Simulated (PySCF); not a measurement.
Work out the structure from these simulated measurements.

Elements present: C, H and Si. Monoisotopic mass: 104.0478 u.

- Dipole: 0.76 D [CAM-B3LYP/def2-SVPD]
- 1H NMR: chemical shifts (computed TMS as zero) by class: 3.94 (2 H), 3.40 (3 H), 1.29 (2 H), 1.13 (3 H), 0.76 (2 H) ppm [GIAO PBE0/pcSseg-1]
- Polarisability: 94.9 au [CAM-B3LYP/def2-SVPD]
- 13C NMR: chemical shifts (computed TMS as zero) by class: 25.3 (1 C), 21.5 (1 C), 16.1 (1 C) ppm [GIAO PBE0/pcSseg-1]
- Rotational structure: rotational constants A, B, C: 5.029, 1.313, 1.115 GHz [GFN2-xTB]
- NMR, other nuclei: isotropic shieldings of nuclei other than C and H, by class: 426 (1 Si), 470 (1 Si) ppm [GIAO PBE0/pcSseg-1]
- UV, strongest line: among the 8 lowest singlet transitions: S6 at 8.20 eV (151 nm, f = 0.281) [TDDFT CAM-B3LYP/def2-SVPD]

Gas-phase values; electronic properties from PySCF, density fitting. Levels stand in brackets. One conformer (not necessarily the lowest) at the GFN2-xTB geometry, without solvent, vibrations or thermal averaging. Each NMR value is the plain mean over a class of atoms that symmetry, rotation or inversion makes alike.

Question: Which formula fits the mass and the elements?

Answer: C3H12Si2 (calculated 104.0478). No other formula that holds each of these elements comes within 0.0003 u with a fitting electron parity and a possible valence count.

Question: Give a SMILES that accounts for the data.

Answer: Numbering: `[CH3:1][CH2:2][CH2:3][SiH2:4][SiH3:5]`. Its formula, C3H12Si2, gives 0 degrees of unsaturation, so no ring and no π bond. 3 carbons fall into 3 classes; from least to most shielded: chain CH2 carbon [C2] (25.3 ppm), methyl carbon [C1] (21.5 ppm), sp3 carbon bound to silicon [C3] (16.1 ppm). Hydrogen classes from least to most shielded: 2 H on an SiH2 silicon, Si4 (3.94 ppm), 3 H on an SiH3 silicon, Si5 (3.40 ppm), 2 H on a chain CH2 carbon, C2 (1.29 ppm), 3 H on a methyl carbon, C1 (1.13 ppm), 2 H on an sp3 carbon bound to silicon, C3 (0.76 ppm). The other shieldings belong to: 426 ppm, SiH2 silicon [Si4]; 470 ppm, SiH3 silicon [Si5]. The optimised geometry has point group C1 and is an asymmetric top. Structure: `CCC[SiH2][SiH3]`. Computed isomers that give other values at the same levels: `CC(C)[SiH2][SiH3]` (13C chemical shifts (computed TMS as zero) by class: 23.8 (2 C), 16.3 (1 C) ppm); `CC[SiH2][SiH2]C` (13C chemical shifts (computed TMS as zero) by class: 15.1 (1 C), 5.7 (1 C), -9.3 (1 C) ppm). The assignments are read from this structure; whether some other isomer fits the data as well wasn't checked.

Shape of the structure used: `[CH3:1][CH2:2][CH2:3][SiH2:4][SiH3:5]`: C1–C2–C3–Si4 178°, C2–C3–Si4–Si5 58°.

Wall time of the runs with 17 atoms in the input: PBE0/pcSseg-1 NMR shielding (2 runs), 18 to 32 s each; TDDFT CAM-B3LYP/def2-SVPD, 66 s. They ran on one thread of Arm Neoverse N1 (where recorded). Each time covers all that its run computed. Some hosts were shared with other jobs.
